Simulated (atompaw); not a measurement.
# rubidium: PAW (atompaw) pseudisation with PBEsol, scalar-relativistic reference atom.

- Element: Rb (Z = 37)
- Generator: atompaw 4.2.0.5
- Type: PAW
- Functional: PBEsol
- Relativity: scalar-relativistic
- Frozen core: [Ar] 3d10 4s2
- Valence charge: 7
- Reference configuration: 4p6 5s1 5p0
- Partial waves: 5s (bound): rc 3.00 bohr; 5s channel at 3.65 Ry: rc 3.00 bohr; 4p (bound): rc 2.85 bohr; 5p (bound, empty): rc 3.00 bohr; 4d channel at 0.3 Ry: rc 3.00 bohr; 4d channel at 1.4 Ry: rc 3.00 bohr
- Local potential: bessel scheme, radius 2.05 bohr
- Core correction: smooth core density matched at 2.70 bohr
- Augmentation charge: sinc compensation charge, radius 2.15 bohr; PAW radius 3.00 bohr; waves and projectors: custom rrkj gramschmidtortho

All-electron outer shells of the reference configuration (PBEsol, scalar-relativistic, ld1.x):

```csv
shell,level (eV),outermost node (bohr),outermost maximum (bohr)
3d,-103.99,–,0.39
4s,-31.91,0.62,1.25
4p,-15.98,0.64,1.42
5s,-2.22,1.79,4.43
5p,-0.74,2.20,6.14
```

Does this generation succeed?

No. atompaw 4.2.0.5 stopped with "atompaw: The overlap operator has at least one negative eigenvalue!": the overlap operator built from these waves and projectors is not positive definite.

Time and hardware: the atompaw run behind this lasted 4.2 s of wall time on one thread (processor not recorded).
